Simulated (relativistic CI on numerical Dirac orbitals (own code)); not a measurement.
# Level scheme of No¹¹⁺

Calculated at this level of theory: Dirac-Coulomb-Breit CI, KLI orbitals optimised for each configuration, QED by a radiative potential, unscaled Slater integrals (own radial code, finite nucleus).

Configuration list (outside the closed core [Xe] 4f14 5d10 6p6): 5f⁵6s², 5f⁷, 5f⁶6s, 5f⁴6s²7s, 5f⁴6s²7p, 5f³6s²7s², 5f⁶7s, 5f⁵7s². Levels of other configurations are missing.

The lowest level is 5f⁵6s² ⁶H°5/2, with 44 % of that term; Hund's rules for 5f⁵6s² give ⁶H° with J = 5/2, in agreement.

| No. | Configuration | Term | J | E (cm⁻¹) | % | Landé g | Lifetime (s) | jj configuration (%) |
| --- | --- | --- | --- | --- | --- | --- | --- | --- |
| 1 | 5f⁵6s² | ⁶H° | 5/2 | 0.0 | 44 | 0.546 |  | 5f5/2^5 (74) |
| 2 | 5f⁵6s² | ⁶H° | 7/2 | 13957.8 | 67 | 0.897 | 6.34e-03 | 5f5/2^4 5f7/2 (80) |
| 3 | 5f⁵6s² | ⁶F° | 5/2 | 19947.2 | 27 | 1.009 | 6.09e-03 | 5f5/2^4 5f7/2 (67) |
| 4 | 5f⁵6s² | ⁶F° | 3/2 | 21499.8 | 52 | 0.904 | 1.28e-02 | 5f5/2^4 5f7/2 (86) |
| 5 | 5f⁵6s² | ⁶F° | 1/2 | 23857.6 | 68 | -0.408 | 7.61e-01 | 5f5/2^4 5f7/2 (68) |
| 6 | 5f⁵6s² | ⁶H° | 9/2 | 23996.6 | 72 | 1.055 | 1.32e-02 | 5f5/2^3 5f7/2^2 (50) |
| 7 | 5f⁵6s² | ⁶H° | 11/2 | 30462.0 | 57 | 1.116 | 5.68e-02 | 5f5/2^4 5f7/2 (46) |
| 8 | 5f⁵6s² | ⁶F° | 7/2 | 31226.4 | 50 | 1.256 | 9.51e-03 | 5f5/2^3 5f7/2^2 (48) |
| 9 | 5f⁵6s² | ⁴M° | 15/2 | 32405.7 | 21 | 1.032 |  | 5f5/2^4 5f7/2 (89) |
| 10 | 5f⁵6s² | ⁶H° | 13/2 | 34385.1 | 36 | 1.117 | 3.65e-01 | 5f5/2^4 5f7/2 (56) |
| 11 | 5f⁵6s² | ⁶F° | 9/2 | 39196.0 | 49 | 1.284 | 3.07e-02 | 5f5/2^4 5f7/2 (46) |
| 12 | 5f⁵6s² | ⁶F° | 5/2 | 41997.4 | 49 | 1.058 | 1.67e-03 | 5f5/2^3 5f7/2^2 (74) |
| 13 | 5f⁵6s² | ⁶F° | 11/2 | 45540.8 | 25 | 1.182 | 1.06e-02 | 5f5/2^4 5f7/2 (44) |
| 14 | 5f⁵6s² | ⁶H° | 15/2 | 46123.9 | 35 | 1.096 | 7.52e-03 | 5f5/2^3 5f7/2^2 (81) |
| 15 | 5f⁵6s² | ⁴F° | 3/2 | 46721.7 | 61 | 0.651 | 2.18e-03 | 5f5/2^3 5f7/2^2 (82) |
| 16 | 5f⁵6s² | ⁴I° | 9/2 | 46845.8 | 47 | 0.917 | 2.08e-03 | 5f5/2^3 5f7/2^2 (66) |
| 17 | 5f⁵6s² | ⁴P° | 5/2 | 48255.5 | 29 | 1.284 | 2.45e-03 | 5f5/2^3 5f7/2^2 (56) |
| 18 | 5f⁵6s² | ⁴L° | 13/2 | 48518.1 | 43 | 1.001 | 5.82e-03 | 5f5/2^3 5f7/2^2 (54) |
| 19 | 5f⁵6s² | ⁴K° | 11/2 | 48740.8 | 34 | 1.089 | 4.75e-03 | 5f5/2^3 5f7/2^2 (58) |
| 20 | 5f⁵6s² | ²P° | 1/2 | 53346.4 | 66 | 0.393 | 2.26e-03 | 5f5/2^3 5f7/2^2 (65) |
| 21 | 5f⁵6s² | ⁴G° | 7/2 | 53440.3 | 37 | 1.024 | 2.70e-03 | 5f5/2^3 5f7/2^2 (69) |
| 22 | 5f⁵6s² | ⁴M° | 17/2 | 53976.1 | 61 | 1.012 | 5.72e-03 | 5f5/2^3 5f7/2^2 (96) |
| 23 | 5f⁵6s² | ⁶P° | 3/2 | 55559.4 | 45 | 1.906 | 9.78e-03 | 5f5/2^3 5f7/2^2 (59) |
| 24 | 5f⁵6s² | ²G° | 7/2 | 59098.5 | 37 | 0.897 | 2.30e-03 | 5f5/2^3 5f7/2^2 (50) |
| 25 | 5f⁵6s² | ⁴G° | 9/2 | 60181.5 | 40 | 1.050 | 6.95e-03 | 5f5/2^3 5f7/2^2 (85) |
| 26 | 5f⁵6s² | ⁴L° | 15/2 | 60654.8 | 52 | 1.003 | 7.83e-03 | 5f5/2^3 5f7/2^2 (85) |
| 27 | 5f⁵6s² | ⁴I° | 9/2 | 61685.0 | 30 | 1.025 | 2.80e-03 | 5f5/2^4 5f7/2 (38) |
| 28 | 5f⁵6s² | ⁴M° | 19/2 | 61868.8 | 51 | 1.052 | 8.24e-02 | 5f5/2^3 5f7/2^2 (81) |
| 29 | 5f⁵6s² | ⁴H° | 11/2 | 62993.6 | 30 | 1.097 | 7.47e-03 | 5f5/2^3 5f7/2^2 (68) |
| 30 | 5f⁵6s² | ⁴G° | 5/2 | 64168.2 | 35 | 0.844 | 1.96e-03 | 5f5/2^3 5f7/2^2 (53) |
| 31 | 5f⁵6s² | ⁴K° | 13/2 | 64490.2 | 56 | 0.961 | 6.95e-03 | 5f5/2^3 5f7/2^2 (80) |
| 32 | 5f⁵6s² | ²N° | 21/2 | 64561.1 | 42 | 1.067 | 3.65e+00 | 5f5/2^3 5f7/2^2 (88) |
| 33 | 5f⁵6s² | ²M° | 17/2 | 65773.3 | 41 | 1.016 | 2.42e-01 | 5f5/2^3 5f7/2^2 (91) |
| 34 | 5f⁵6s² | ²D° | 5/2 | 67402.1 | 24 | 1.254 | 3.23e-03 | 5f5/2^3 5f7/2^2 (45) |
| 35 | 5f⁵6s² | ⁴I° | 13/2 | 67447.9 | 36 | 1.087 | 5.50e-03 | 5f5/2^3 5f7/2^2 (85) |
| 36 | 5f⁵6s² | ⁴D° | 7/2 | 67671.4 | 36 | 1.425 | 3.90e-03 | 5f5/2^3 5f7/2^2 (63) |
| 37 | 5f⁵6s² | ⁶H° | 15/2 | 68134.2 | 32 | 1.101 | 1.99e-03 | 5f5/2^2 5f7/2^3 (53) |
| 38 | 5f⁵6s² | ⁴P° | 3/2 | 69020.5 | 24 | 1.232 | 3.85e-03 | 5f5/2^4 5f7/2 (47) |
| 39 | 5f⁵6s² | ⁴I° | 11/2 | 70819.3 | 50 | 0.987 | 1.47e-03 | 5f5/2^2 5f7/2^3 (68) |
| 40 | 5f⁵6s² | ⁴F° | 9/2 | 70980.1 | 25 | 1.081 | 2.84e-03 | 5f5/2^3 5f7/2^2 (60) |
| 41 | 5f⁵6s² | ⁴L° | 13/2 | 72105.9 | 23 | 1.051 | 1.59e-03 | 5f5/2^2 5f7/2^3 (49) |
| 42 | 5f⁵6s² | ⁴G° | 5/2 | 72577.7 | 37 | 1.041 | 2.04e-03 | 5f5/2^3 5f7/2^2 (61) |
| 43 | 5f⁵6s² | ²I° | 11/2 | 72780.1 | 28 | 1.041 | 2.94e-03 | 5f5/2^3 5f7/2^2 (39) |
| 44 | 5f⁵6s² | ⁴G° | 7/2 | 73643.4 | 52 | 1.022 | 1.61e-03 | 5f5/2^3 5f7/2^2 (58) |
| 45 | 5f⁵6s² | ⁴F° | 7/2 | 76005.9 | 36 | 1.066 | 2.05e-03 | 5f5/2^2 5f7/2^3 (46) |
| 46 | 5f⁵6s² | ²P° | 3/2 | 76094.9 | 28 | 1.398 | 4.29e-03 | 5f5/2^3 5f7/2^2 (77) |
| 47 | 5f⁵6s² | ²H° | 11/2 | 76997.2 | 40 | 1.085 | 3.01e-03 | 5f5/2^3 5f7/2^2 (57) |
| 48 | 5f⁵6s² | ⁶P° | 7/2 | 77578.0 | 38 | 1.405 | 6.72e-03 | 5f5/2^3 5f7/2^2 (49) |
| 49 | 5f⁵6s² | ⁴F° | 9/2 | 77783.4 | 35 | 1.072 | 3.96e-03 | 5f5/2^3 5f7/2^2 (54) |
| 50 | 5f⁵6s² | ²K° | 15/2 | 77996.8 | 36 | 1.073 | 5.58e-03 | 5f5/2^3 5f7/2^2 (78) |
| 51 | 5f⁵6s² | ⁴K° | 17/2 | 78716.5 | 54 | 1.094 | 2.79e-03 | 5f5/2^2 5f7/2^3 (94) |
| 52 | 5f⁵6s² | ⁴G° | 5/2 | 79020.1 | 42 | 0.903 | 1.68e-03 | 5f5/2^2 5f7/2^3 (50) |
| 53 | 5f⁵6s² | ⁴D° | 3/2 | 79094.5 | 43 | 1.207 | 1.28e-03 | 5f5/2^2 5f7/2^3 (59) |
| 54 | 5f⁵6s² | ⁴F° | 5/2 | 81418.6 | 31 | 1.024 | 3.72e-03 | 5f5/2^3 5f7/2^2 (63) |
| 55 | 5f⁵6s² | ⁴G° | 9/2 | 81714.2 | 41 | 1.060 | 1.34e-03 | 5f5/2^2 5f7/2^3 (51) |
| 56 | 5f⁵6s² | ⁴P° | 1/2 | 82555.4 | 72 | 1.894 | 1.41e-03 | 5f5/2^2 5f7/2^3 (80) |
| 57 | 5f⁵6s² | ⁴K° | 15/2 | 82902.0 | 55 | 1.052 | 2.92e-03 | 5f5/2^2 5f7/2^3 (95) |
| 58 | 5f⁵6s² | ⁴M° | 19/2 | 82981.9 | 44 | 1.051 | 3.52e-03 | 5f5/2^2 5f7/2^3 (86) |
| 59 | 5f⁵6s² | ⁴I° | 11/2 | 83123.8 | 31 | 1.060 | 3.14e-03 | 5f5/2^3 5f7/2^2 (64) |
| 60 | 5f⁵6s² | ²I° | 13/2 | 85045.7 | 28 | 1.063 | 4.28e-03 | 5f5/2^3 5f7/2^2 (73) |
| 61 | 5f⁵6s² | ²G° | 9/2 | 85459.7 | 28 | 1.061 | 2.42e-03 | 5f5/2^2 5f7/2^3 (60) |
| 62 | 5f⁵6s² | ⁴G° | 7/2 | 86093.0 | 25 | 1.068 | 2.46e-03 | 5f5/2^2 5f7/2^3 (44) |
| 63 | 5f⁵6s² | ⁴L° | 19/2 | 86978.3 | 52 | 1.059 | 2.61e-03 | 5f5/2^2 5f7/2^3 (94) |
| 64 | 5f⁵6s² | ²O° | 21/2 | 86986.6 | 52 | 1.042 | 3.66e-03 | 5f5/2^2 5f7/2^3 (79) |
| 65 | 5f⁵6s² | ⁴F° | 9/2 | 87283.5 | 32 | 1.102 | 1.65e-03 | 5f5/2^2 5f7/2^3 (59) |
| 66 | 5f⁵6s² | ⁴G° | 11/2 | 87994.3 | 35 | 1.092 | 2.38e-03 | 5f5/2^2 5f7/2^3 (43) |
| 67 | 5f⁵6s² | ⁴F° | 7/2 | 88697.0 | 47 | 1.220 | 3.04e-03 | 5f5/2^2 5f7/2^3 (60) |
| 68 | 5f⁵6s² | ²M° | 17/2 | 90046.1 | 52 | 1.011 | 3.31e-03 | 5f5/2^2 5f7/2^3 (90) |
| 69 | 5f⁵6s² | ⁴H° | 13/2 | 90299.1 | 40 | 1.084 | 2.70e-03 | 5f5/2^2 5f7/2^3 (72) |
| 70 | 5f⁵6s² | ²F° | 5/2 | 90572.6 | 27 | 1.034 | 1.49e-03 | 5f5/2^2 5f7/2^3 (60) |

Energies count from the lowest computed level; ° marks odd parity; lifetimes are radiative, by E1, M1, E2, M2 decay to levels of this space only; some are left blank where a channel outside the calculation adds to the decay or the decay crosses a small, uncertain gap. Filled j subshells are mostly left out of the jj labels.

The mean weight of the leading LS term, summed over parents, in these 70 levels is 41 %, and that of the leading jj configuration (from the same eigenvectors) 66 %, so jj coupling describes them better and the LS labels are nominal.

At this charge energies of transitions that change n are usually good to better than 1 %, and those within a shell (Δn = 0) to a few per cent. Terms inside the open d or f shell come out 10 to 20 % too wide with unscaled integrals. Levels and lines within the n = 5 or 6 shells can be off by up to 10 % or somewhat more, and those that change n by about 2 %, since core polarisation is missing.

LS names give the leading component of a level, which can be under half, so a name can repeat, a term be missing and a line seem to break the LS rules.

Timing: the run behind this took 2.4 s of wall time on one thread (processor not recorded).
